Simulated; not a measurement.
Question: Ionisation of neutral nobelium, [Rn] 5f14 7s2, to [Rn] 5f14 7s1 as the strength of local exchange is varied. Calculated with a radial shooting solver on a logarithmic mesh with Libxc functionals: Dirac Kohn-Sham, Slater X-alpha exchange (alpha = 2/3 is LDA exchange), no correlation, spin-unpolarised, spherical densities, point nucleus.

alpha  E(No) (hartree)  exchange (hartree)  IE (eV)  -e of the level emptied (eV)  <r> of it (bohr)
0.648      -36767.5012           -539.1357    6.161                 3.398 (7s1/2)             3.829
0.667      -36783.3129           -555.2023    6.262                 3.489 (7s1/2)             3.808
0.884      -36964.4202           -739.7315    7.489                 4.610 (7s1/2)             3.586
0.94       -37011.3128           -787.6595    7.824                 4.921 (7s1/2)             3.533
x          -37072.5360           -850.3262    8.272                 5.340 (7s1/2)             3.467

Which alpha was used in the last row?

Answer: alpha = 1.013. NIST Atomic Spectra Database: 6.626 eV (measured). The Delta-SCF value meets it near alpha = 0.73. Spin polarisation and multiplet splitting are left out, so open shells lie too high by an amount that depends on their filling.

Beside tabulated values, note that spin-unpolarised runs miss the spin-polarisation part of the exchange energy of open shells.

Timing: 10 timed runs behind this took 0.21 to 0.26 s of wall time each (median 0.23 s), on one thread (processor not recorded).
